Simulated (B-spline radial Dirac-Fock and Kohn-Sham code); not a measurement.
# EELS cross sections of the Pr M1 (3s) edge

System: the free praseodymium atom, [Xe] 4f3 6s2. Method: the first Born approximation with generalised oscillator strengths from a Dirac-Hartree-Slater potential (longitudinal and transverse terms; continuum final states only, so no white lines or fine structure). Computed with a radial atomic solver. The edge is taken at 1511.0 eV (tabulated value).

Input of the calculation (task.json; shells as n, l, electrons):

```json
{"items": [{
  "Z": 59,
  "q": 0,
  "cfg": [[1, 0, 2], [2, 0, 2], [2, 1, 6], [3, 0, 2], [3, 1, 6], [3, 2, 10], [4, 0, 2], [4, 1, 6], [4, 2, 10], [4, 3, 3], [5, 0, 2], [5, 1, 6], [6, 0, 2]],
  "A": 141,
  "rrms": 4.8919,
  "do": "eels",
  "beams": [[60, 50], [80, 20], [80, 100], [100, 5], [100, 20], [120, 5], [120, 50], [120, 100], [200, 10], [200, 50], [200, 100], [300, 5], [300, 20], [300, 50]],
  "edges": {"M1": 1511.0}
}]}
```

Run with: `python xray2_run.py task.json out`

Generalised oscillator strength df/dE of the whole subshell in 10⁻³ per eV, against momentum transfer:

```
q (1/a₀)  1 eV above  15 eV above  40 eV above  200 eV above
  0.0400       0.511        0.495        0.495         0.433
  0.0695       0.511        0.495        0.495         0.433
   0.121       0.511        0.495        0.496         0.433
   0.210       0.511        0.496        0.496         0.433
   0.365       0.512        0.497        0.496         0.434
   0.634       0.514        0.499        0.498         0.436
    1.10       0.522        0.507        0.505         0.441
    1.91       0.541        0.530        0.527         0.458
    3.33       0.566        0.603        0.600         0.511
    5.78       0.493        0.734        0.763         0.641
    10.0       0.218        0.546        0.616         0.599
    17.5      0.0330       0.0615       0.0694        0.0828
    30.3    0.000624     0.000612     0.000612      0.000635
```

As q goes to zero the values tend to the optical oscillator strength. At 200 eV above the edge the largest value on this grid is at q = 5.78 per a₀; a free electron at rest would take up the loss of 1711 eV at q = 11.2 per a₀, where the Bethe ridge forms once the loss is well above the edge energy.
